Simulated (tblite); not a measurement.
Computed with GFN2-xTB (tblite): harmonic, unscaled wavenumbers at the GFN2-xTB geometry, gas phase. Errors from tens to a few hundred cm⁻¹ against measured bands are possible. Modes of hydrogen on aluminium, phosphorus and silicon can be 10 to 20 % off. One conformer each. Thermal functions are those of the rigid rotor and harmonic oscillator, without mixing of conformers.

Task: Order these by their zero-point energy, highest first (kcal/mol).
A. `COCP1CCC(=O)CC1`
B. `C=C[P@](=O)(O)C1CCCC1`
C. `[SiH3]c1cccc2c(Cl)nnn12`
D. `C=[N][AlH3-]`
E. `CP1CCc2ccccc21`
F. `FC1=PC(Cl)=PC=C1`
G. `CO[C@@H]1CCP[C@H]([SiH3])C1`

Result: G (120.9), B (118.7), A (118.0), E (106.9), C (67.4), F (30.5), D (27.1).

```json
{"SMILES": "CO[C@@H]1CCP[C@H]([SiH3])C1", "atoms": "24", "mass (u)": "162.06", "symmetry number": "1", "modes under 300 cm⁻¹": "9", "ZPE (kcal/mol)": "120.9", "S translation (cal/(mol K))": "43.8", "S rotation": "32.1", "S vibration": "60.4", "S": "136.3", "Cp": "71.0"}
{"SMILES": "C=C[P@](=O)(O)C1CCCC1", "atoms": "23", "mass (u)": "160.07", "symmetry number": "1", "modes under 300 cm⁻¹": "9", "ZPE (kcal/mol)": "118.7", "S translation (cal/(mol K))": "43.7", "S rotation": "31.3", "S vibration": "61.9", "S": "137.0", "Cp": "68.0"}
{"SMILES": "COCP1CCC(=O)CC1", "atoms": "23", "mass (u)": "160.07", "symmetry number": "1", "modes under 300 cm⁻¹": "9", "ZPE (kcal/mol)": "118.0", "S translation (cal/(mol K))": "43.7", "S rotation": "31.9", "S vibration": "59.7", "S": "135.3", "Cp": "67.0"}
{"SMILES": "CP1CCc2ccccc21", "atoms": "21", "mass (u)": "150.06", "symmetry number": "1", "modes under 300 cm⁻¹": "6", "ZPE (kcal/mol)": "106.9", "S translation (cal/(mol K))": "43.5", "S rotation": "31.2", "S vibration": "45.4", "S": "120.1", "Cp": "61.8"}
{"SMILES": "[SiH3]c1cccc2c(Cl)nnn12", "atoms": "17", "mass (u)": "183.00", "symmetry number": "1", "modes under 300 cm⁻¹": "6", "ZPE (kcal/mol)": "67.4", "S translation (cal/(mol K))": "44.1", "S rotation": "32.5", "S vibration": "48.7", "S": "125.3", "Cp": "58.8"}
{"SMILES": "Fc1ccpc(Cl)p1", "atoms": "10", "mass (u)": "165.93", "symmetry number": "1", "modes under 300 cm⁻¹": "4", "ZPE (kcal/mol)": "30.5", "S translation (cal/(mol K))": "43.8", "S rotation": "31.4", "S vibration": "31.7", "S": "106.9", "Cp": "39.0"}
{"SMILES": "C=[N][AlH3-]", "atoms": "8", "mass (u)": "58.02", "symmetry number": "1", "modes under 300 cm⁻¹": "3", "ZPE (kcal/mol)": "27.1", "S translation (cal/(mol K))": "40.7", "S rotation": "24.7", "S vibration": "24.5", "S": "89.8", "Cp": "27.5"}
```

Entropies and Cp are for 500 K and 1 bar.

Run times: 5 of the runs behind this (GFN2-xTB harmonic vibrations; inputs of 10 to 24 atoms) needed 0.37 to 1.2 s of wall time each (median 1.1 s), on one thread of Arm Neoverse V1 or Arm Neoverse V2. The hosts were shared with other jobs.
